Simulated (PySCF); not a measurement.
Work out the structure from these simulated measurements.

Elements present: C, H, O and Si. Monoisotopic mass: 104.0294 u.

- 13C NMR: chemical shifts (computed TMS as zero) by class: 67.1 (2 C), 36.7 (1 C) ppm [GIAO PBE0/pcSseg-1]
- Rotational structure: rotational constants A, B, C: 4.275, 3.435, 2.087 GHz [GFN2-xTB]
- NMR, other nuclei: isotropic shieldings of nuclei other than C and H, by class: 302 (2 O), 382 (1 Si) ppm [GIAO PBE0/pcSseg-1]
- 1H NMR: chemical shifts (computed TMS as zero) by class: 4.98 (2 H), 4.39 (4 H), 1.78 (2 H) ppm [GIAO PBE0/pcSseg-1]
- Triplet: lowest triplet excitation (Tamm–Dancoff): 6.63 eV [TDA B3LYP/def2-SVPD]
- Polarisability: 64.1 au [B3LYP/def2-SVPD]
- XPS: Si2p3/2 107.5, C1s 290.9, C1s 292.4 (×2), O1s 538.0 (×2), Si1s 1847.5 eV [ΔSCF SCAN, pcX-2 on the ionised atom, pcseg-1 elsewhere, spin-free X2C, 2p3/2 from a spin–orbit splitting computed afterwards within the 2p shell]
- UV, first state: lowest singlet excitation: 6.82 eV (182 nm, f = 0.029) [TDDFT B3LYP/def2-SVPD]

Gas-phase values; electronic properties from PySCF, density fitting. Levels stand in brackets. The structure is a single GFN2-xTB conformer in the gas phase; no vibrational or solvent corrections. Each NMR value is the plain mean over a class of atoms that symmetry, rotation or inversion makes alike.

Q: Which formula fits the mass and the elements?

A: C3H8O2Si (calculated 104.0294). No other formula that holds each of these elements comes within 0.0003 u with a fitting electron parity and a possible valence count.

Q: What is the compound? Reason from the data.

A: Numbering: `[CH2:1]1[CH2:2][O:3][SiH2:4][O:5][CH2:6]1`. Its formula, C3H8O2Si, gives 1 degree of unsaturation: 1 ring and 0 π bonds in the structure found. 3 carbons fall into 2 classes; from least to most shielded: ring sp3 carbon bound to oxygen [C2/C6] (67.1 ppm, 2 C), ring CH2 carbon [C1] (36.7 ppm). Hydrogen classes from least to most shielded: 2 H on an oxygen-bound silicon, Si4 (4.98 ppm), 4 H on 2 like atoms (sp3 carbon bound to oxygen), C2/C6 (4.39 ppm), 2 H on a ring CH2 carbon, C1 (1.78 ppm, a mean of values up to 0.9 ppm apart in this geometry). The other shieldings belong to: 302 ppm, silyl ether oxygen [O3/O5]; 382 ppm, oxygen-bound silicon [Si4]. The core levels belong to: Si2p3/2 107.5 eV, oxygen-bound silicon [Si4]; C1s 290.9 eV, ring CH2 carbon [C1]; C1s 292.4 eV, sp3 carbon bound to oxygen [C2/C6]; O1s 538.0 eV, silyl ether oxygen [O3/O5]; Si1s 1847.5 eV, oxygen-bound silicon [Si4]. The optimised geometry has point group Cs and is an asymmetric top. Structure: `C1CO[SiH2]OC1`. Computed isomers that give other values at the same levels: `[SiH3]OC1COC1` (rotational constant A: 8.776 GHz; this holds for the one conformer computed); `O=C(O)CC[SiH3]` (core binding energies: Si2p3/2 106.1, C1s 290.3, C1s 291.4, C1s 295.1, O1s 538.1, O1s 540.3, Si1s 1845.9 eV); `[SiH3]O[C@@H]1CCO1` (13C chemical shifts (computed TMS as zero) by class: 102.6 (1 C), 66.8 (1 C), 35.2 (1 C) ppm). The assignments are read from this structure; whether some other isomer fits the data as well wasn't checked.

Time and hardware: 6 timed runs behind this (inputs of 14 atoms) took 14 to 72 s of wall time each (median 26 s), on one thread of Arm Neoverse N1 (where recorded). For example: PBE0/pcSseg-1 NMR shielding (2 runs), 14 to 25 s each; TDDFT PBE0/def2-SVPD, 25 s; TDDFT B3LYP/def2-SVPD, 26 s. Each time covers all that its run computed. Some hosts were shared, so the times are rough.
